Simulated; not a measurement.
Correlation energies of CHGaO₂ by basis set

Cartesian coordinates in Å:
```
O 1.323 1.623 1.681
C 0.822 1.131 0.766
O 0.318 0.639 -0.155
Ga -1.146 -1.904 -0.338
H -1.317 -1.490 -1.954
```

Charge 0, multiplicity 1. Correlated methods include outer-core shells of Ga, which these sets cover unevenly. Scalar relativity is left out up to krypton. The bonds changed during the relaxation, so this is another structure than the one it started from. The geometry is a stationary point of PBE0-D4/def2-TZVP. Frozen core, restricted reference.

```json
{"basis": "def2-SVP", "HF (Eh)": "-2111.03644", "MP2 corr.": "-0.67895"}
{"basis": "def2-TZVPP", "HF (Eh)": "-2111.51619", "MP2 corr.": "-0.80534"}
{"basis": "def2-QZVPP", "HF (Eh)": "-2111.56439", "MP2 corr.": "-1.09955"}
```

**Question.** Estimate the CCSD correlation energy and the (T) correction in each basis where they were run (hartree).

**Answer.** 
```csv
basis,CCSD corr.,(T)
def2-SVP,-0.68115,-0.02457
def2-TZVPP,-0.80498,-0.03642
```

Wall-clock times of runs on this molecule (5 atoms): PBE0-D4/def2-SVP single point, 1.1 s; PBE0-D4/def2-QZVPP single point, 4.6 s; MP2/def2-QZVPP single point, 11 s; PBE0-D4/def2-TZVP vibrational analysis, 56 s. They ran on 2 threads of Arm Neoverse V1. The hosts were shared, so the times are rough. The program was a development build.
